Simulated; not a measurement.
The numbers below are computed, except where a source is named.
Problem. Species: Es XCII. Configuration: [He] 2s2 2p4. Level of theory: scalar-relativistic Kohn-Sham, exchange-only LDA, spin-polarised, spherical densities, point nucleus; open shells are filled with parallel spins first (spin-orbit coupling, left out, can overturn this in heavy ions) (a radial shooting solver on a logarithmic mesh with Libxc functionals). Some entries of the table are withheld. Estimate them.

| orbital | occ. | eigenvalue (hartree) | <r^2> (bohr^2) | <r> (bohr) |
|---|---|---|---|---|
| 1s up | 1 | -5528.393 | 0.0002098 | 0.01215 |
| 1s down | 1 | -5526.483 | 0.0002097 | 0.01215 |
| 2s up | 1 | -1361.007 | (1) | 0.05009 |
| 2s down | 1 | -1358.057 | (2) | 0.05013 |
| 2p up | 3 | (3) | 0.002748 | 0.04741 |
| 2p down | 1 | (4) | 0.002755 | 0.04746 |

Solution. 
(1) 2s up <r^2> (bohr^2): 0.002991
(2) 2s down <r^2> (bohr^2): 0.002996
(3) 2p up eigenvalue (hartree): -1171.844
(4) 2p down eigenvalue (hartree): -1168.578

Time and hardware: the calculation behind this took 0.09 s of wall time on one thread (processor not recorded).
